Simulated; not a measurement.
## Abstraction of H: MgH(SH) + SiH(CC)F2 → MgSH + C2H2F2Si

Gas-phase species: MgH(SH), singlet; SiH(CC)F2, doublet; MgSH `[Mg][SH]`, doublet; C2H2F2Si `C#C[SiH](F)F`, singlet. A radical takes H: the energy is the difference in strength between the Mg–H bond broken and the C–H bond made.

Shapes, held fixed at every level: PBE0-D4/def2-TZVP. Programs: an electronic-structure code. The zero-point and thermal change to 298 K, harmonic and unscaled (PBE0-D4/def2-TZVP), is +14.5 kJ/mol.

Task: Estimate ΔH(298 K) of this reaction.

Result: B2PLYP/def2-TZVPP gives ΔH(298 K) = -275.3 kJ/mol; the levels span -299.8 to -221.1. The median of the levels is -271.7. No measured value is set beside it here. Spin contamination: SiH(CC)F2 (⟨S²⟩ up to 1.18). Open shells run unrestricted. Outer-core shells of Mg are correlated, in sets that cover them unevenly.

```json
{"level": "HF/def2-TZVPP", "kind": "Hartree–Fock", "ΔH(298 K) (kJ/mol)": "-221.1"}
{"level": "SPW92/def2-TZVPP", "kind": "LDA", "ΔH(298 K) (kJ/mol)": "-299.8"}
{"level": "PBE-D4/def2-TZVPP", "kind": "GGA", "ΔH(298 K) (kJ/mol)": "-277.4"}
{"level": "B3LYP-D4/def2-TZVPP", "kind": "global hybrid", "ΔH(298 K) (kJ/mol)": "-273.8"}
{"level": "r2SCAN0-D4/def2-TZVPP", "kind": "global hybrid", "ΔH(298 K) (kJ/mol)": "-264.7"}
{"level": "wB97M-V/def2-TZVPP", "kind": "range-separated hybrid", "ΔH(298 K) (kJ/mol)": "-269.6"}
{"level": "wB97X-V/def2-TZVPP", "kind": "range-separated hybrid", "ΔH(298 K) (kJ/mol)": "-268.7"}
{"level": "B2PLYP/def2-TZVPP", "kind": "double hybrid", "ΔH(298 K) (kJ/mol)": "-275.3"}
```

Cost: 36 timed runs behind this (inputs of 3 to 7 atoms) took 0.4 to 70 s of wall time each (median 3.9 s), on 2 to 4 threads (processor not recorded). Of these: PBE-D4/def2-TZVPP single point (4 runs), 0.65 to 9.5 s each; r2SCAN0-D4/def2-TZVPP single point (4 runs), 1.4 to 11 s each; wB97X-V/def2-TZVPP single point (4 runs), 1.9 to 24 s each; PBE0-D4/def2-TZVP vibrational analysis (4 runs), 7.5 to 67 s each. Each time covers all that its run computed. The program was a development build.
